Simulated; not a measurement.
Computed with an electronic-structure code on PBE0-D4/def2-TZVP structures; ΔE is electronic, products minus reactants. CCSD(T)/CBS adds triple-zeta CCSD(T) − MP2 to the extrapolated MP2 energy (def2 sets, frozen cores). This one scheme is used for every species. For Ti outer-core shells are correlated without core-valence functions, which leaves a few kJ/mol of doubt a bond. Scalar relativity is left out up to krypton. Each species was taken in one conformer, which may not be the lowest.

`C[S][Ti]([F])([F])[F]` + NH₃ → `[NH2][Ti]([F])([F])[F]` + CH₃SH  (ligand exchange at a Ti–S bond)

| species | SCS-MP2/def2-TZVPP energy (Eh) |
| --- | --- |
| `C[S][Ti]([F])([F])[F]` | -1585.75684 |
| NH₃ | -56.45777 |
| `[NH2][Ti]([F])([F])[F]` | -1204.08655 |
| CH₃SH | -438.12094 |

**Question.** Work out ΔE.

**Answer.** ΔE = (-1204.08655) + (-438.12094) − (-1585.75684) − (-56.45777) = 0.00712 Eh = +4.5 kcal/mol. CCSD(T)/CBS gives +5.2 kcal/mol.

Largest T1 diagnostic among the species: 0.024, so the coupled-cluster value is less sure than usual.

Leaving LDA and LC-ωPBE aside and taking each functional with its dispersion term where it has one, the values, not all of them listed here, spread over 4.2 kcal/mol, from CAM-B3LYP-D4 to PBE-D4. From BLYP to BHLYP (50 % exact exchange), in def2-TZVPP and without D4, ΔE moves by −2.5 kcal/mol. At CCSD(T), def2-SVP lies −2.2 kcal/mol from the extrapolated value and def2-TZVPP −0.5 kcal/mol.

Wall times of runs on species here (4 to 9 atoms): LC-wPBE/def2-TZVPP single point (3 runs), 0.4 to 2.7 s each; PBE-D4/def2-TZVPP single point (4 runs), 0.4 to 2.4 s each; CCSD(T)/def2-SVP single point (4 runs), 0.2 to 11 s each; CCSD(T)/def2-TZVPP single point (4 runs), 1.4 s to 5.6 min each. They ran on 2 to 4 threads of various AMD EPYC and Intel Xeon processors (where recorded). Some hosts were shared, so the times are rough. The program was a development build.
